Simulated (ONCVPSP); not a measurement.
Building the ONCV potential for Rn (PBE, scalar-relativistic).

Rn (Z = 86), optimised norm-conserving Vanderbilt (ONCV), made with ONCVPSP 4.0.1 (PBE, scalar-relativistic). Core [Xe] 4f14 5d10, reference 6s2 6p6. Waves: 6s: rc 1.75 bohr, ncon 3, nbas 7, qcut 3 1/bohr, 2 projectors, debl 1 Ha; 6p: rc 1.75 bohr, ncon 4, nbas 7, qcut 3.9 1/bohr, local. Local part: the p channel. Core correction: Teter function, fcfact 3, rcfact 1.6.

Poles of the logarithmic derivatives, all-electron (AE) and pseudo (PS). s: poles at 1.9 (AE) and 1.9 (PS) Ha. p: poles at 3.8 (AE) and 2.7 (PS) Ha. Test radii: s 1.77, p 1.77 bohr.

- Cutoffs needed: 42 Ha and 75 Ha (the cutoffs (Ha) at which the residual kinetic energy of the hardest occupied pseudo-wave falls to 1 and 0.1 mHa per electron)
- Ghost test: no bound ghost flagged; no localised positive-energy state flagged
- Largest excitation error: -356 meV (all-electron minus pseudo) for 6s2 6p3, out of 4 test configurations
- rms error of d²Exc/dni dnj: 6.80 mHa without and 1.64 mHa with the model core

The ONCVPSP run behind this needed 3.2 s (wall time) on one thread (processor not recorded).
